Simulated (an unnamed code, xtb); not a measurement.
One start relaxed at several levels (xtb for GFN2-xTB, else the unnamed code in def2-TZVP; the unnamed code runs unrestricted): GeH5Si (intended: SMILES [SiH2][GeH3]), all coordinates scaled by 0.88.

```xyz
7

Si     0.1499     1.0775    -0.6440
Ge    -0.0096    -0.5421     0.5850
H     -0.9658     1.4411    -1.1748
H      1.0038     0.9373    -1.5974
H      0.6689    -0.4203     1.7158
H     -1.2426    -0.7810     0.9968
H      0.3954    -1.7125     0.1186
```
Charge 0, spin multiplicity 2.

Bonds are judged by distance (1.2 times the sum of covalent radii, 1.32 for bridging hydrogen, 1.5 where pieces are held stiffly; atoms across a flat four-ring of two O, N, S or halogen bridges, and doubly bridged s-block atoms, are not joined).

The multiplicity alone is fixed; the levels may sit in different spatial states.

```csv
level,first stationary point,lowering from it (kcal/mol),final structure,point group,Ge–Si bonds (Å),Ge–H bonds (Å),Si–H bonds (Å),lowest mode (cm⁻¹),"rough cost (core-s, shared machine)"
GFN2-xTB,minimum,0.0,same bonds,C1,2.318,1.501 to 1.506,1.465,28,-
PBE,minimum,0.0,same bonds,Cs,2.382,1.547 to 1.552,1.499,111,200
r2SCAN0,minimum,0.0,same bonds,Cs,[?],[?],[?],[?],400
```

Q: Estimate the withheld r2SCAN0 entries.

A: 
- r2SCAN0, Ge–Si bonds (Å): 2.361
- r2SCAN0, Ge–H bonds (Å): 1.529 to 1.533
- r2SCAN0, Si–H bonds (Å): 1.482
- r2SCAN0, lowest mode (cm⁻¹): 120

GFN2-xTB: Another start of this set ends 10.3 kcal/mol lower at this level ([SiH3][GeH2]; C1).
GFN2-xTB: This xTB method has no spin polarisation; the multiplicity only sets the occupations.
PBE: Another start of this set ends 5.67 kcal/mol lower at this level ([SiH3][GeH2]; Cs).
PBE: At the end point <S²> = 0.75.
r2SCAN0: Another start of this set ends 6.01 kcal/mol lower at this level ([SiH3][GeH2]; Cs).
r2SCAN0: At the end point <S²> = 0.76.
